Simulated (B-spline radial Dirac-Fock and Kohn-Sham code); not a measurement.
Relativistic shifts of the levels of Am⁺

System: Am⁺, [Rn] 5f7 7s1.

Both columns are ΔSCF binding energies of the configuration average from a radial atomic solver: non-relativistic Hartree-Fock with a point nucleus, and Dirac-Fock with a finite nucleus and the Coulomb interaction alone, averaged over the two j levels with weights 2j+1.

```
shell  Hartree-Fock (eV)  Dirac-Fock (eV)  shift (eV)  shift (%)
   1s           108005.9         125804.3   +17798.41     +16.48
   2s            18997.1          23939.4    +4942.30     +26.02
   2p            18373.5          20082.1    +1708.66      +9.30
   3s             4896.1           6175.0    +1278.89     +26.12
   3p             4589.8           5082.3     +492.49     +10.73
   3d             4023.5           3993.7      -29.78      -0.74
   4s             1291.5           1644.0     +352.45     +27.29
   4p             1147.4           1277.6     +130.24     +11.35
   4d              880.1            868.7      -11.41      -1.30
   4f              507.2            464.8      -42.42      -8.36
   5s              297.2            384.2      +87.06     +29.30
   5p              238.3            265.9      +27.62     +11.59
   5d              133.8            127.5       -6.31      -4.72
   5f              19.07            11.42       -7.64     -40.09
   6p              31.37            34.48       +3.11      +9.92
   7s               9.30            10.83       +1.53     +16.43
```

Relativity binds 1s, 2s, 2p, 3s, 3p, 4s, 4p, 5s, 5p, 6p, 7s more strongly, among those listed most of all 5s in relative terms, and 3d, 4d, 4f, 5d, 5f more weakly, because the contracted s and p shells screen the nucleus better.

Values without a named source are computed, but for edge energies of neutral atoms, which are taken from tables.
